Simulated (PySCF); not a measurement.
Intended: H6Al2O2, singlet, at a GFN2-xTB geometry (such geometries of metal compounds can be far from the true shape), CCSD/STO-3G run with PySCF.

Input for PySCF:
```python
from pyscf import gto, scf, cc

mol = gto.Mole()
mol.atom = '''
Al
Al 1 2.755530
O  2 1.837160 1 41.414584
H  3 0.956563 2 131.414584 1 179.999999
H  1 1.537990 3 110.079684 4 71.189597
H  1 1.537990 5 125.509026 3 135.225870
O  1 1.837160 5 110.079685 6 135.225870
H  7 0.956563 1 131.414584 5 -71.189596
H  2 1.537990 3 110.079684 4 -71.189597
H  2 1.537990 9 125.509026 3 -135.225871
'''
mol.basis = 'sto-3g'
mol.verbose = 4
mol.spin = 2
mol.build()

mf = scf.UHF(mol)
mf.kernel()

mycc = cc.CCSD(mf)
mycc.kernel()
print('E(CCSD) = %.10f' % mycc.e_tot)
mf.analyze()
```

It wrote (shortened):

```
PySCF version 2.14.0

[INPUT] verbose = 4
[INPUT] num. atoms = 10
[INPUT] num. electrons = 48
[INPUT] charge = 0
[INPUT] spin (= nelec alpha-beta = 2S) = 2
[INPUT] symmetry False subgroup None
[INPUT] Mole.unit = angstrom
[INPUT] Symbol           X                Y                Z      unit          X                Y                Z       unit  Magmom
[...]
nuclear repulsion = 228.029217593071
number of shells = 22
number of NR pGTOs = 102
number of NR cGTOs = 34
basis = sto-3g
ecp = {}

******** <class 'pyscf.scf.uhf.UHF'> ********
method = UHF
initial guess = minao
damping factor = 0
level_shift factor = 0
DIIS = <class 'pyscf.scf.diis.CDIIS'>
diis_start_cycle = 1
diis_space = 8
diis_damp = 0
SCF conv_tol = 1e-09
SCF conv_tol_grad = None
SCF max_cycles = 50
direct_scf = True
direct_scf_tol = 1e-13
number electrons alpha = 25  beta = 23
Set gradient conv threshold to 3.16228e-05
init E= -629.219865927101

cycle= 1 E= -628.765730804885  delta_E= 0.454  |g|= 0.443  |ddm|= 2.99

cycle= 2 E= -628.895434470866  delta_E= -0.13  |g|= 0.218  |ddm|= 0.965

cycle= 3 E= -628.927213284034  delta_E= -0.0318  |g|= 0.0361  |ddm|= 0.401

cycle= 4 E= -628.930695563414  delta_E= -0.00348  |g|= 0.0172  |ddm|= 0.181

cycle= 5 E= -628.932461928612  delta_E= -0.00177  |g|= 0.0124  |ddm|= 0.164

cycle= 6 E= -628.933073580894  delta_E= -0.000612  |g|= 0.0111  |ddm|= 0.064

cycle= 7 E= -628.934905651479  delta_E= -0.00183  |g|= 0.00501  |ddm|= 0.257

cycle= 8 E= -628.935228327663  delta_E= -0.000323  |g|= 0.0017  |ddm|= 0.107

cycle= 9 E= -628.935252321541  delta_E= -2.4e-05  |g|= 0.000351  |ddm|= 0.031

cycle= 10 E= -628.93525274586  delta_E= -4.24e-07  |g|= 0.000109  |ddm|= 0.00464

cycle= 11 E= -628.935252732824  delta_E= 1.3e-08  |g|= 9.47e-05  |ddm|= 0.00243

cycle= 12 E= -628.935252783427  delta_E= -5.06e-08  |g|= 6.06e-05  |ddm|= 0.00156

cycle= 13 E= -628.935252778683  delta_E= 4.74e-09  |g|= 5.25e-05  |ddm|= 0.000175

cycle= 14 E= -628.935252770417  delta_E= 8.27e-09  |g|= 1.84e-05  |ddm|= 0.000442

cycle= 15 E= -628.93525277096  delta_E= -5.43e-10  |g|= 1.05e-05  |ddm|= 0.000184

Extra cycle  E= -628.93525277122  delta_E= -2.6e-10  |g|= 8.42e-06  |ddm|= 4.03e-05
converged SCF energy = -628.93525277122  <S^2> = 2.0295108  2S+1 = 3.0196098

******** <class 'pyscf.cc.uccsd.UCCSD'> ********
CC2 = 0
CCSD nocc = (np.int64(25), np.int64(23)), nmo = (34, 34)
max_cycle = 50
direct = 0
conv_tol = 1e-07
conv_tol_normt = 1e-06
diis_space = 6
diis_start_cycle = 0
[...]
E(UCCSD) = -629.1969103821947  E_corr = -0.261657610974255
E(CCSD) = -629.1969103822
Total Energy =                        -628.935252771220462
[...]
spin_pop of  0 Al 1s        0.00000
spin_pop of  0 Al 2s        0.00001
spin_pop of  0 Al 3s        0.08561
spin_pop of  0 Al 2px       0.00006
spin_pop of  0 Al 2py      -0.00007
spin_pop of  0 Al 2pz      -0.00003
spin_pop of  0 Al 3px       0.06940
spin_pop of  0 Al 3py      -0.04463
spin_pop of  0 Al 3pz      -0.01341
spin_pop of  1 Al 1s        0.00000
spin_pop of  1 Al 2s        0.00001
spin_pop of  1 Al 3s        0.08561
spin_pop of  1 Al 2px       0.00006
spin_pop of  1 Al 2py      -0.00007
spin_pop of  1 Al 2pz      -0.00003
spin_pop of  1 Al 3px       0.06940
spin_pop of  1 Al 3py      -0.04463
spin_pop of  1 Al 3pz      -0.01341
spin_pop of  2 O 1s        0.00003
spin_pop of  2 O 2s        0.12956
spin_pop of  2 O 2px      -0.00049
spin_pop of  2 O 2py       0.35112
spin_pop of  2 O 2pz      -0.04766
spin_pop of  3 H 1s        0.15710
spin_pop of  4 H 1s        0.15668
spin_pop of  5 H 1s        0.15668
spin_pop of  6 O 1s        0.00003
spin_pop of  6 O 2s        0.12956
spin_pop of  6 O 2px      -0.00049
spin_pop of  6 O 2py       0.35118
spin_pop of  6 O 2pz      -0.04766
spin_pop of  7 H 1s        0.15711
spin_pop of  8 H 1s        0.15668
spin_pop of  9 H 1s        0.15668
 ** Mulliken Spin Density (per atom)  **
spin density of  0 Al =      0.09694
spin density of  1 Al =      0.09694
spin density of  2 O =      0.43256
spin density of  3 H =      0.15710
spin density of  4 H =      0.15668
spin density of  5 H =      0.15668
spin density of  6 O =      0.43262
spin density of  7 H =      0.15711
spin density of  8 H =      0.15668
spin density of  9 H =      0.15668
 ** Mulliken pop alpha/beta on meta-lowdin orthogonal AOs **
 ** Mulliken pop       alpha | beta **
[...]
In total            25.00000 | 23.00000
 ** Mulliken atomic charges   ( Nelec_alpha | Nelec_beta ) **
charge of  0Al =      0.59284  (     6.25205      6.15511 )
charge of  1Al =      0.59284  (     6.25205      6.15511 )
charge of  2O =     -0.21724  (     4.32490      3.89234 )
charge of  3H =      0.06019  (     0.54846      0.39135 )
charge of  4H =     -0.21790  (     0.68729      0.53061 )
charge of  5H =     -0.21790  (     0.68729      0.53061 )
charge of  6O =     -0.21721  (     4.32492      3.89230 )
charge of  7H =      0.06018  (     0.54846      0.39135 )
charge of  8H =     -0.21790  (     0.68729      0.53061 )
charge of  9H =     -0.21790  (     0.68729      0.53061 )
Dipole moment(X, Y, Z, Debye): -0.00000,  0.00000, -0.00011
```

Problem. Find the mistake and give the fix.

Solution. The spin was typed as 2, another state of the same parity. The run ends without an error, but with the wrong result: -629.19691 Eh against -629.58248 Eh for the correct input (241.9 kcal/mol). Signs: electrons (alpha, beta) 25, 23 in place of 24, 24; <S^2> 2.03 in place of 0.00. Mend: spin=0.
```diff
 mol.basis = 'sto-3g'
-mol.spin = 2
 mol.build()
-mf = scf.UHF(mol)
+mf = scf.RHF(mol)
 mf.kernel()
```
